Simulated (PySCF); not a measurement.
**Substituent chemical shifts**

Parent skeleton `[CH:1]1=[CH:2][CH2:3][SiH2:4][CH2:5]1`; one hydrogen on atom 4 is replaced by X. Hydrogens on one atom are averaged.

Theoretical values (PySCF 2.14.0 with density-fitted response routines): GFN2-xTB structure, σ from GIAO-PBE0/pcSseg-1. One averaged value for each set of equivalent atoms, no solvent, one computed conformer, non-relativistic.

Shifts are taken against calculated references (same method and geometry level): 13C (186.93 ppm), 29Si (349.16 ppm), 1H (31.72 ppm) vs TMS.

Parent (X = H): C1/C2 138.7, C3/C5 17.0, Si4 -36.2, H(C1)/H(C2) 6.13, H(C3)/H(C5) 1.79, H(Si4) 4.32 ppm. Effects are Δδ = δ(X) − δ(H), positive for deshielding.

**Question.** Give Δδ (ppm) for X = SCH3, OCOCH3, CH2SiH3, ethynyl, N=CH2, iPr, OSiH3, allyl, OC2H5.

**Answer.** 
```tsv
X	SMILES	C1/C2	C3/C5	Si4	H(C1)/H(C2)	H(C3)/H(C5)	H(Si4)
SCH3	CS[SiH]1CC=CC1	-1.0	+4.6	+53.2	-0.02	-0.02	+0.85
OCOCH3	CC(=O)O[SiH]1CC=CC1	-1.0	+3.8	+50.9	-0.02	-0.07	+1.18
CH2SiH3	[SiH3]C[SiH]1CC=CC1	-0.4	+3.7	+31.3	-0.03	-0.12	+0.37
ethynyl	C#C[SiH]1CC=CC1	-0.4	+5.0	+3.6	-0.02	+0.08	+0.50
N=CH2	C=N[SiH]1CC=CC1	-0.6	+6.2	+32.9	+0.02	+0.01	+1.09
iPr	CC(C)[SiH]1CC=CC1	-0.4	+1.4	+41.3	-0.04	-0.18	-0.04
OSiH3	[SiH3]O[SiH]1CC=CC1	-0.9	+5.6	+43.2	-0.02	-0.21	+1.21
allyl	C=CC[SiH]1CC=CC1	-0.4	+1.7	+29.4	-0.04	-0.18	+0.27
OC2H5	CCO[SiH]1CC=CC1	-1.1	+3.7	+47.0	-0.06	-0.23	+1.11
```

**Question.** Which position responds most, and to which substituents?

**Answer.** Si4: from +3.6 ppm with ethynyl to +53.2 ppm with SCH3.

Run times: 10 timed runs behind this (PBE0/pcSseg-1 NMR shielding; inputs of 13 to 22 atoms) took 12 s to 2.7 min of wall time each (median 37 s), on one thread of Arm Neoverse V1 or Intel Xeon at 2.5 GHz (where recorded). Some hosts were shared with other jobs, which can slow a run.
